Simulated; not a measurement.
Reaction (formal exchange of groups at the Se–Si bond): `C[Se][SiH]([Se]C)[Se]C` + `CC#N` → `C[Se]CC#N` + `C[Se][SiH2][Se]C`

Gas-phase electronic energies from the program, PBE0-D4/def2-TZVP geometries. CBS: MP2 limit from def2 TZ/QZ plus the TZ coupled-cluster correction, frozen cores. This one scheme is used for every species. DFT in def2-TZVPP. For Se outer-core shells are correlated without core-valence functions, which leaves a few kJ/mol of doubt a bond. Scalar relativity is left out up to krypton. Each species was taken in one conformer, which may not be the lowest.

`C[Se][SiH]([Se]C)[Se]C`:

Z-matrix (Å, degrees):
```
C
Se 1 1.960
H 1 1.088 2 110.1
H 1 1.089 2 106.0 3 -118.6
H 1 1.087 2 110.4 3 122.4
Si 2 2.264 1 98.9 3 -61.9
Se 6 2.263 2 108.9 1 -176.8
Se 6 2.272 2 108.1 1 -53.8
H 6 1.488 2 113.2 1 67.1
C 7 1.957 6 97.4 2 65.9
C 8 1.958 6 95.9 2 170.5
H 10 1.088 7 106.4 6 166.3
H 10 1.089 7 109.3 6 47.4
H 10 1.087 7 110.1 6 -74.3
H 11 1.088 8 110.1 6 -64.7
H 11 1.088 8 106.5 6 176.3
H 11 1.088 8 109.6 6 57.3
```

`CC#N`:

```xyz
6

C     0.382    0.205   -0.222
C    -0.755   -0.405    0.438
N    -1.656   -0.890    0.962
H     1.312   -0.198    0.183
H     0.347    0.002   -1.293
H     0.370    1.285   -0.067
```

`C[Se]CC#N`:

Cartesian coordinates in Å:
```
C 0.856 -1.348 -0.206
Se 1.157 0.183 0.944
C -0.595 1.023 0.687
C -0.872 1.266 -0.709
N -1.080 1.417 -1.831
H 0.057 -1.975 0.188
H 0.627 -1.014 -1.217
H 1.789 -1.911 -0.211
H -0.563 1.965 1.237
H -1.375 0.393 1.118
```

`C[Se][SiH2][Se]C`:

Cartesian coordinates in Å:
```
C 1.795 0.588 -1.820
Se -0.140 0.330 -1.656
Si -0.091 -1.287 -0.059
Se -2.002 -1.222 1.143
C -1.787 0.590 1.853
H 2.250 -0.259 -2.329
H 1.935 1.490 -2.413
H 2.238 0.725 -0.836
H -0.024 -2.666 -0.609
H 1.120 -1.028 0.770
H -2.729 0.846 2.334
H -0.981 0.611 2.583
H -1.586 1.282 1.038
```

```
             level  ΔE (kJ/mol)
            PBE-D4        128.6
           PBE0-D4        131.5
           ωB97X-V        123.0
              PBE0        124.0
SCS-MP2/def2-TZVPP        122.5
    MP2/def2-QZVPP        133.8
      HF/CBS(def2)        115.3
    CCSD/CBS(def2)        127.7
```

(1) What does CCSD(T)/CBS give? (An estimate is asked.)

Largest T1 diagnostic among the species: 0.012.

Results:

(1) The calculation gave: +129.4 kJ/mol. The listed levels differ from it by -0.8, 2.1, -6.4, -5.4, -6.9, 4.4, -14.1, -1.7 kJ/mol.

From PBE to PBE0 (25 % exact exchange), in def2-TZVPP and without D4, ΔE moves by +3.2 kJ/mol. The D4 term adds +12.8 kJ/mol with B3LYP and +7.5 kJ/mol with PBE0; it sums over pairs of atoms, weighted by their polarisabilities, and B3LYP, whose exchange is more repulsive, gets the larger term.

CCSD(T)/CBS has its own doubt, a few kJ/mol and more with outer-core shells, so smaller differences from it don't rank the levels.

B3LYP here is the variant with VWN-RPA as its local correlation; programs differ in this.

Wall-clock times of runs on species here (6 to 17 atoms): PBE-D4/def2-TZVPP single point (4 runs), 0.45 to 3.5 s each on 2 to 4 threads, plus one NVIDIA H100 GPU for 2 of the runs; PBE0-D4/def2-TZVPP single point (4 runs), 0.55 to 5 s each on 2 to 4 threads, plus one NVIDIA H100 GPU for 2 of the runs; PBE0-D4/def2-TZVP vibrational analysis, 12 s on 4 threads; MP2/def2-QZVPP single point (3 runs), 9 to 45 s each on 2 to 4 threads, plus one NVIDIA H100 GPU for 2 of the runs; CCSD(T)/def2-QZVPP single point, 35 s on 4 threads; CCSD(T)/def2-TZVPP single point (4 runs), 3.1 s to 4.2 min each on 2 to 4 threads, plus one NVIDIA H100 GPU for 2 of the runs. They ran on various AMD EPYC, Arm Neoverse and Intel Xeon processors. The hosts and some GPUs were shared, so the times are rough. The program was a development build.
